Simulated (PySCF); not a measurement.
Electronic absorption of (Me)2Al-NH-SiH3

Compound: (Me)2Al-NH-SiH3, C₂H₁₀AlNSi.
Cartesian coordinates in Å at the PBE0-D3(BJ)/def2-SVP level; atoms count from 1:
```xyz
15
C2H10AlNSi angstrom
Al     0.6454   -0.1561    0.0097
C      2.1378   -1.1272   -0.8044
C      0.7647    0.8686    1.6693
N     -0.9358   -0.2610   -0.8481
Si    -2.4945    0.3948   -0.4537
H      3.0671   -1.0459   -0.2185
H      1.9080   -2.2011   -0.9115
H      2.3566   -0.7520   -1.8190
H      1.7853    1.2453    1.8447
H      0.5083    0.2332    2.5354
H      0.0750    1.7270    1.6908
H     -0.9323   -0.8245   -1.6972
H     -3.5172   -0.6628   -0.1608
H     -2.3442    1.2465    0.7647
H     -3.0571    1.2392   -1.5574
```

Method: TDDFT CAM-B3LYP/def2-SVPD, vertical, gas phase, core orbitals frozen in the response (PySCF).

**Question.** List the vertical singlet excitations with oscillator strengths and describe the spectrum.

**Answer.** 

```tsv
state	E (eV)	E (hartree)	f	|μ| (D)	main configurations (H = HOMO, L = LUMO)
S1	6.17	0.2267	0.018	0.87	H→L (80%), H→L+2 (10%)
S2	6.36	0.2337	0.0009	0.19	H-1→L+1 (97%)
S3	6.71	0.2467	0.118	2.16	H-1→L (91%)
S4	6.81	0.2502	0.141	2.34	H→L+1 (95%)
S5	7.37	0.2707	0.0007	0.15	H→L+3 (38%), H→L+2 (28%), H→L+5 (17%)
S6	7.60	0.2793	0.019	0.81	H-2→L+1 (30%), H→L+3 (18%), H→L+2 (16%)
S7	7.63	0.2805	0.092	1.78	H-2→L (50%), H→L+2 (12%), H→L+3 (12%)
S8	7.68	0.2823	0.043	1.22	H-2→L+1 (56%), H→L+2 (10%), H→L+3 (8%)
S9	7.86	0.2890	0.0010	0.18	H→L+4 (51%), H→L+8 (12%), H→L+3 (10%)
S10	7.93	0.2916	0.025	0.91	H→L+5 (35%), H→L+7 (17%), H→L+6 (14%)
S11	8.05	0.2958	0.020	0.80	H→L+6 (54%), H-1→L+2 (11%), H→L+7 (8%)
S12	8.07	0.2967	0.056	1.35	H-1→L+2 (43%), H-1→L+3 (18%), H→L+6 (18%)
S13	8.20	0.3014	0.018	0.76	H-3→L (23%), H-1→L+4 (20%), H-1→L+3 (14%)
S14	8.47	0.3114	0.025	0.89	H-3→L (34%), H-1→L+3 (17%), H-1→L+4 (10%)
S15	8.65	0.3180	0.0052	0.40	H-1→L+5 (44%), H-1→L+7 (27%)
```

Triplets (Tamm–Dancoff): T1 5.87 eV, H→L (71%), H→L+2 (11%), H→L+3 (10%); T2 6.00 eV, H→L+1 (88%); T3 6.03 eV, H-1→L+1 (92%); T4 6.29 eV, H-1→L (82%).

The lowest singlet lies at 6.17 eV (201 nm, ultraviolet) and is weak; its leading configuration is HOMO→LUMO (80%). The most intense listed level is S4 at 6.81 eV (182 nm, f = 0.141), 0.64 eV above S1. Löwdin shares by element: HOMO nitrogen 56%, silicon 16%, hydrogen 15% or more; LUMO aluminium 56%, silicon 7%, carbon 6% or more, hydrogen 4% or more (atoms not listed hold the other 26%). Weighted by f, the mean energy of these states is 7.33 eV. The oscillator strengths of these states sum to 0.582; summed over the whole spectrum of an exact calculation they would give the number of electrons, 56 (Thomas–Reiche–Kuhn). The listed states span 2.48 eV, and the widest gap between neighbours is 0.56 eV (S4 to S5). Only the lowest 15 singlets were computed, as vertical energies without vibronic structure.

The run took 26 s (with the writing of density and orbital grids) on one thread, Intel Xeon 6975P-C (x86_64), no GPU, shared host with 192 logical CPUs at a one-minute load of 39, and the process peaked at 0.92 GiB of memory.
